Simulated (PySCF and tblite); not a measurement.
Results of a calculation; reference values are marked as such.
5 regioisomers of C8H11FO:

```json
{"isomer": "A", "SMILES": "[O:1]=[C:2]1[CH2:3][C@H:4]2[CH2:5][CH2:6][C@:7]1([CH2:8][F:9])[CH2:10]2"}
{"isomer": "B", "SMILES": "[O:1]=[C:2]1[CH2:3][C@H:4]2[CH2:5][C@@H:6]1[CH2:7][C@@H:8]2[CH2:9][F:10]"}
{"isomer": "C", "SMILES": "[O:1]=[C:2]1[CH2:3][C@@:4]2([CH2:5][F:6])[CH2:7][CH2:8][C@@H:9]1[CH2:10]2"}
{"isomer": "D", "SMILES": "[O:1]=[C:2]1[CH2:3][C@@H:4]2[CH2:5][CH2:6][C@H:7]1[C@@H:8]2[CH2:9][F:10]"}
{"isomer": "E", "SMILES": "[O:1]=[C:2]1[C@H:3]2[CH2:4][CH2:5][C@H:6]([CH2:7]2)[C@@H:8]1[CH2:9][F:10]"}
```

Protocol: conformer search, at most 2 conformers an isomer, GFN2-xTB geometries, energies PBE0/def2-SVP (IEF-PCM, cyclohexane) (D3(BJ) added where defined), GIAO shieldings B97-2/pcSseg-1 (IEF-PCM, cyclohexane), weights at 298.15 K with GFN2-xTB thermal terms. Programs: PySCF with density fitting and tblite.

Q: What shifts does each isomer give (ppm; of two unlike H on one atom, a is the less shielded)?

A: 
A: ¹H (against TMS): 5.08 (H8a, 1H), 4.95 (H8b, 1H), 2.49 (H4, 1H), 2.33 (H3a, 1H), 2.04 (H6a, 1H), 2.03 (H3b, 1H), 2.02 (H5a, 1H), 1.75 (H10a, 1H), 1.55 (H10b, 1H), 1.53 (H5b, 1H), 1.23 (H6b, 1H). ¹³C (against TMS): 219.3 (C2), 85.5 (C8), 61.1 (C7), 48.5 (C3), 41.3 (C10), 37.8 (C4), 31.8 (C5), 28.5 (C6).

B: ¹H (against TMS): 4.65 (H9a, 1H), 4.57 (H9b, 1H), 2.51 (H4, 1H), 2.29 (H6, 1H), 2.28 (H3a, 1H), 2.02 (H8, 1H), 1.90 (H3b, 1H), 1.63 (H7a, 1H), 1.53 (H5a, 1H), 1.51 (H5b, 1H), 1.26 (H7b, 1H). ¹³C (against TMS): 219.4 (C2), 88.5 (C9), 52.8 (C6), 47.5 (C3), 44.8 (C8), 39.8 (C4), 35.6 (C5), 29.5 (C7).

C: ¹H (against TMS): 4.91 (H5a, 1H), 4.84 (H5b, 1H), 2.43 (H9, 1H), 2.25 (H3a, 1H), 2.04 (H8a, 1H), 1.78 (H7a, 1H), 1.70 (H3b, 1H), 1.66 (H10a, 1H), 1.61 (H8b, 1H), 1.55 (H10b, 1H), 1.26 (H7b, 1H). ¹³C (against TMS): 218.3 (C2), 88.0 (C5), 54.1 (C9), 50.3 (C4), 47.5 (C3), 40.4 (C10), 31.1 (C7), 28.4 (C8).

D: ¹H (against TMS): 4.86 (H9a, 1H), 4.58 (H9b, 1H), 2.55 (H4, 1H), 2.42 (H3a, 1H), 2.18 (H8, 1H), 2.09 (H6a, 1H), 2.06 (H7, 1H), 2.01 (H5a, 1H), 1.82 (H3b, 1H), 1.53 (H5b, 1H), 1.52 (H6b, 1H). ¹³C (against TMS): 218.9 (C2), 85.3 (C9), 53.5 (C7), 52.1 (C8), 42.0 (C3), 38.8 (C4), 32.1 (C5), 27.5 (C6).

E: ¹H (against TMS): 5.04 (H9a, 1H), 4.87 (H9b, 1H), 2.57 (H6, 1H), 2.37 (H3, 1H), 2.05 (H7a, 1H), 1.99 (H4a, 1H), 1.96 (H5a, 1H), 1.78 (H8, 1H), 1.53 (H4b, 1H), 1.49 (H5b, 1H), 1.46 (H7b, 1H). ¹³C (against TMS): 219.9 (C2), 86.5 (C9), 57.9 (C8), 52.1 (C3), 41.5 (C6), 37.1 (C7), 31.8 (C5), 27.3 (C4).

The conformer set may be incomplete (the search or the number kept was capped). Shifts are unscaled: against experiment ¹³C can be off by 15 ppm or more and ¹H by 0.8 ppm. The cap on conformers cut off some of the population, so the set may be incomplete.

Cost: the calculation behind this (21 atoms in its input) took 12 min on one thread of AMD EPYC 7B13, with a peak memory of 1.3 GiB. The host was shared with other jobs.
